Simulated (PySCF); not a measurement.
Identify the unknown among the candidates.

All candidates are C7H5N.

| technique | computed result |
| --- | --- |
| Dipole | 4.55 D [PBE0/def2-SVPD] |
| Rotational structure | rotational constants A, B, C: 4.010, 2.098, 1.688 GHz [GFN2-xTB] |
| 1H NMR | chemical shifts (computed TMS as zero) by class: 7.06 (2 H), 6.96 (2 H), 4.22 (1 H) ppm [GIAO PBE0/pcSseg-1] |
| NMR, other nuclei | isotropic shieldings of nuclei other than C and H, by class: -45 (1 N) ppm [GIAO PBE0/pcSseg-1] |
| 13C NMR | chemical shifts (computed TMS as zero) by class: 156.7 (2 C), 152.6 (2 C), 120.9 (1 C), 58.6 (1 C), 46.2 (1 C) ppm [GIAO PBE0/pcSseg-1] |
| Triplet | lowest triplet excitation (Tamm–Dancoff): 3.83 eV [TDA PBE0/def2-SVPD] |

The electronic properties come from PySCF, for the isolated species, density fitting. Levels stand in brackets. Geometry: GFN2-xTB; no solvent, vibrations or thermal averaging. Each NMR value is the plain mean over a class of atoms that symmetry, rotation or inversion makes alike.

Question: Which candidate is it?
A. `C#Cc1ccncc1`
B. `C#Cc1cccnc1`
C. `N#C[C@]12C=C[C@H]1C=C2`
D. `C#Cc1ccccn1`
E. `C#CC(=C)/C=C\C#N`

Answer: C. It is `N#C[C@]12C=C[C@H]1C=C2`. Numbering: `[N:1]#[C:2][C@:3]12[CH:4]=[CH:5][C@H:6]1[CH:7]=[CH:8]2`. Its formula, C7H5N, gives 6 degrees of unsaturation: 2 rings and 4 π bonds in the structure found. 7 carbons fall into 5 classes; from least to most shielded: alkene CH carbon [C5/C7] (156.7 ppm, 2 C), alkene CH carbon [C4/C8] (152.6 ppm, 2 C), nitrile carbon [C2] (120.9 ppm), sp3 carbon at a ring junction [C6] (58.6 ppm), sp3 carbon at a ring junction [C3] (46.2 ppm). Hydrogen classes from least to most shielded: 2 H on 2 alkene CH carbons, C5/C7 (7.06 ppm), 2 H on 2 alkene CH carbons, C4/C8 (6.96 ppm), 1 H on an sp3 carbon at a ring junction, C6 (4.22 ppm). The other shieldings belong to: -45 ppm, nitrile nitrogen [N1]. The optimised geometry has point group Cs and is an asymmetric top.

The others, at the same levels:
- `C#Cc1ccncc1` fails: its computed 13C shifts are 155.9 (2 C), 134.7 (1 C), 132.2 (2 C), 92.3 (1 C), 87.5 (1 C) ppm, 1H shifts are 9.00 (2 H), 7.55 (2 H), 3.04 (1 H) ppm and rotational constant A is 6.092 GHz (against 4.010 GHz).
- `C#Cc1cccnc1` fails: it has 7 carbon classes against 5; its computed 13C shifts are 160.6 (1 C), 154.8 (1 C), 146.8 (1 C), 127.6 (1 C), 122.9 (1 C), 91.3 (1 C), 86.4 (1 C) ppm, 1H shifts are 9.15 (1 H), 8.92 (1 H), 8.09 (1 H), 7.41 (1 H), 2.99 (1 H) ppm and rotational constant A is 5.935 GHz (against 4.010 GHz).
- `C#CC(=C)/C=C\C#N` fails: it has 7 carbon classes against 5; its computed 13C shifts are 152.3 (1 C), 143.4 (1 C), 135.2 (1 C), 120.5 (1 C), 106.2 (1 C), 100.9 (1 C), 81.4 (1 C) ppm, 1H shifts are 6.69 (1 H), 6.29 (1 H), 6.09 (1 H), 5.46 (1 H), 3.17 (1 H) ppm and rotational constant A is 3.408 GHz (against 4.010 GHz).
- `C#Cc1ccccn1` fails: it has 7 carbon classes against 5; its computed 13C shifts are 155.5 (1 C), 147.6 (1 C), 141.5 (1 C), 134.9 (1 C), 127.6 (1 C), 88.5 (1 C), 86.7 (1 C) ppm, 1H shifts are 8.97 (1 H), 7.91 (1 H), 7.73 (1 H), 7.33 (1 H), 2.79 (1 H) ppm and rotational constant A is 5.943 GHz (against 4.010 GHz).

Each candidate is one conformer, not necessarily the lowest. Dipoles, sizes and rotational constants follow the conformer. The torsions of the flexible species, by atom-mapped SMILES:
- `[CH:1]#[C:2][C:3](=[CH2:4])/[CH:5]=[CH:6]\[C:7]#[N:8]`: C2–C3–C5–C6 0°

Time and hardware: 9 timed runs behind this (inputs of 13 atoms) needed 14 to 49 s of wall time each (median 23 s), on one thread of Arm Neoverse N1 (where recorded). Among them: PBE0/pcSseg-1 NMR shielding (5 runs), 14 to 32 s each; TDDFT PBE0/def2-SVPD, 49 s. Each time covers all that its run computed. Some hosts were shared with other jobs.
